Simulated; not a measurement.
Values are calculated unless marked as measured or tabulated.
Sc+, 20 electrons, occupied as [Ne] 3s2 3p5 3d2 4s1 (not the ground configuration). Level of theory: Dirac Kohn-Sham, LDA (Slater exchange, Perdew-Zunger correlation), spin-unpolarised, spherical densities, finite nucleus; open shells fill j = l - 1/2 first; Fermi nuclear charge, rms radius 3.5459 fm (a radial shooting solver on a logarithmic mesh with Libxc functionals).

Normalised radial functions P(r) = r R(r) (large component), r in bohr:

r,3d5/2
0.00273,0.0000
0.003555,0.0000
0.004629,0.0000
0.006075,0.0000
0.007911,0.0000
0.01038,0.0001
0.01352,0.0001
0.01761,0.0002
0.02311,0.0005
0.03009,0.0011
0.03918,0.0023
0.05143,0.0048
0.06697,0.0096
0.0872,0.0187
0.1145,0.0360
0.149,0.0654
0.1956,0.1155
0.2547,0.1901
0.3317,0.2941
0.4354,0.4284
0.5669,0.5687
0.7382,0.6896
0.969,0.7572
1.262,0.7446
1.643,0.6573
2.157,0.5134
2.808,0.3546
3.686,0.2039
4.799,0.0945
6.249,0.0320
8.203,0.0068
10.68,0.0009

3d5/2 (empty): eigenvalue -11.387 eV, 0 radial nodes, <r> = 1.61 bohr, 90 % of the charge inside 2.79 bohr.

Cost: the calculation behind this took 0.07 s on one thread (processor not recorded).
